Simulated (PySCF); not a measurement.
## Property card for `[SiH3]CC1CCC1`

Species: C₅H₁₂Si.
Cartesian coordinates in Å at the PBE0-D3(BJ)/def2-SVP level; atoms count from 1:
```xyz
18
C5H12Si angstrom
Si     2.5351   -0.1675   -0.0438
C      0.9087   -0.7692    0.7019
C     -0.3137   -0.4500   -0.1403
C     -1.7252   -0.7400    0.4164
C     -2.2145    0.5501   -0.2668
C     -0.7497    1.0201   -0.3301
H      2.7430   -0.7789   -1.3946
H      3.6889   -0.5460    0.8302
H      2.5352    1.3204   -0.2023
H      0.8018   -0.3218    1.7068
H      0.9919   -1.8595    0.8586
H     -0.2175   -0.9255   -1.1329
H     -2.2031   -1.6940    0.1452
H     -1.7370   -0.6439    1.5146
H     -2.6188    0.3491   -1.2709
H     -2.9345    1.1805    0.2759
H     -0.4065    1.5553   -1.2287
H     -0.4824    1.6227    0.5540
```

Structural features include: Si–H bond, C–Si bond and cyclobutane ring.

From PBE0-D3(BJ)/def2-SVP geometry optimisation, gas phase (PySCF):

```yaml
Point_group: C1
Rotational_constants_A_B_C: 7.232, 1.411, 1.266 GHz
```

From PBE0/def2-SVPD ground state, ΔSCF and vertical TDDFT (core frozen in the response) (PySCF):

```yaml
Dipole_moment: 0.85 D
HOMO_energy: -8.07 eV
LUMO_energy: 0.55 eV
HOMO–LUMO_gap: 8.62 eV
Lowest_singlet_excitation: 7.52 eV (165 nm, f = 0.027)
Strongest_line_among_the_10_lowest_singlet_transitions: S5 at 8.18 eV (152 nm, f = 0.096)
Lowest_triplet_excitation_Tamm–Dancoff: 7.23 eV
Static_isotropic_polarisability: 87.2 au
Vertical_ionisation_energy: 9.87 eV
Electronic_spatial_extent_⟨r²⟩_about_the_centre_of_nuclear_charge: 997 bohr²
```

PBE0/pcSseg-1 ground state and GIAO shieldings, non-relativistic (PySCF):

```yaml
Lowest_Hirshfeld_atomic_charge: -0.16 e on C2
Highest_Hirshfeld_atomic_charge: +0.31 e on Si1
13C_chemical_shifts_computed_TMS_as_zero_by_class: 35.4 (C3), 33.2 (C4/C6), 19.5 (C5), 17.6 (C2) ppm
1H_chemical_shifts_computed_TMS_as_zero_by_class: 3.78 (H7/H8/H9), 2.08 (H12), 2.00 (H13/H17), 1.75 (H15), 1.63 (H16), 1.48 (H14/H18), 0.74 (H10/H11) ppm
Isotropic_shieldings_of_nuclei_other_than_C_and_H_by_class: 422 (Si1) ppm
Mayer_bond_orders_between_heavy_atoms: Si1–C2 0.93, C2–C3 1.01, C3–C4 0.99, C4–C5 1.03, C5–C6 1.03, C6–C3 0.99
```

Monoisotopic mass from the formula: 100.0708 u.

The vertical singlet–triplet gap S1 − T1 is 0.29 eV (TDDFT singlet less Tamm–Dancoff triplet; S1: HOMO→LUMO, weight 0.98; T1: HOMO→LUMO, weight 0.85). The 10 singlets span 7.52 to 8.56 eV, and their oscillator strengths add up to 0.27. The rotational constants make it an asymmetric top with κ = (2B − A − C)/(A − C) = -0.95, nearer the prolate limit (−1). The principal polarisabilities are 76.0, 82.8 and 102.8 au; their mean is the isotropic value. The largest Löwdin shares of the HOMO are 0.21 on C2, 0.18 on C4, 0.16 on C3 and 0.14 on Si1.

 NMR classes are plain means over equivalent atoms (diastereotopic ones count apart unless rotation or inversion swaps them), as if these changed places fast; in this geometry the members of some classes differ.

For the NMR shielding job (PBE0/pcSseg-1), on one thread of an x86-64 server (shared host), this took 22 s wall.

One conformer stands for the species.
